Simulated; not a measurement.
The numbers below are computed, except where a source is named.
Species: Fm+. Configuration: [Hg] 5f12.25 6p5.75 7s1 (fractional occupations, a model configuration).

Code: a radial shooting solver on a logarithmic mesh with Libxc functionals. Model: Dirac Kohn-Sham, PBE, spin-unpolarised, spherical densities, finite nucleus; open shells are shared between the two j in proportion to 2j + 1; Fermi nuclear charge, rms radius 5.89 fm (estimated from 0.836 A^(1/3) + 0.57 fm).

Energy parts (eV):
part                       energy
total                  -949152.40
kinetic                1221522.28
electron-nucleus      -2504746.57
Hartree                 349331.57
exchange-correlation    -15259.69

Orbitals (lengths in bohr, moments of r in powers of bohr):
orbital     occ.  eigenvalue (eV)       <r^4>      <r>      <r^2>
1s1/2          2        -142143.3   1.242e-07  0.01201  0.0002052
2s1/2          2        -27431.85  0.00001609  0.04948   0.002977
2p1/2          2        -26571.96   8.904e-06  0.03950   0.002004
2p3/2          4        -20725.75  0.00001968  0.05089   0.003160
3s1/2          2        -7106.850   0.0005712   0.1294    0.01934
3p1/2          2        -6703.846   0.0004749   0.1208    0.01719
3p3/2          4        -5327.664   0.0008436   0.1412    0.02321
3d3/2          4        -4692.197   0.0005220   0.1211    0.01722
3d5/2          6        -4427.746   0.0006113   0.1270    0.01880
4s1/2          2        -1898.104     0.01112   0.2792    0.08818
4p1/2          2        -1709.755     0.01105   0.2760    0.08689
4p3/2          4        -1336.200     0.01838   0.3147     0.1125
4d3/2          4        -1038.478     0.01836   0.3084     0.1095
4d5/2          6        -972.1473     0.02098   0.3195     0.1173
4f5/2          6        -579.8174     0.01953   0.3022     0.1062
4f7/2          8        -561.3956     0.02081   0.3075     0.1098
5s1/2          2        -439.5332      0.1816   0.5677     0.3605
5p1/2          2        -361.5586      0.2093   0.5844     0.3838
5p3/2          4        -264.9226      0.3534   0.6660     0.4981
5d3/2          4        -150.7084      0.5466   0.7285     0.6030
5d5/2          6        -136.4321      0.6381   0.7565     0.6504
6s1/2          2         -66.0641       4.552    1.258      1.771
6p1/2    1.91667         -43.0050       7.485    1.404      2.224
6p3/2    3.83333         -28.4512       16.26    1.692      3.239
5f5/2       5.25         -12.4371       5.502    1.103      1.518
5f7/2          7         -10.4930       7.074    1.151      1.671
7s1/2          1          -9.5667       288.7    3.503      13.81

The highest occupied level is 7s1/2 at -9.567 eV. Summed over all electrons, <r^2> = 67.32 bohr^2, which gives a Langevin (diamagnetic) susceptibility term of -53.3 x 10^-6 cm^3/mol. The electron density at the nucleus is 1.218e+07 e/bohr^3. The density falls to 0.001 e/bohr^3 at r = 4.37 bohr.

Time and hardware: the calculation behind this needed 0.24 s (wall time) on one thread (processor not recorded).
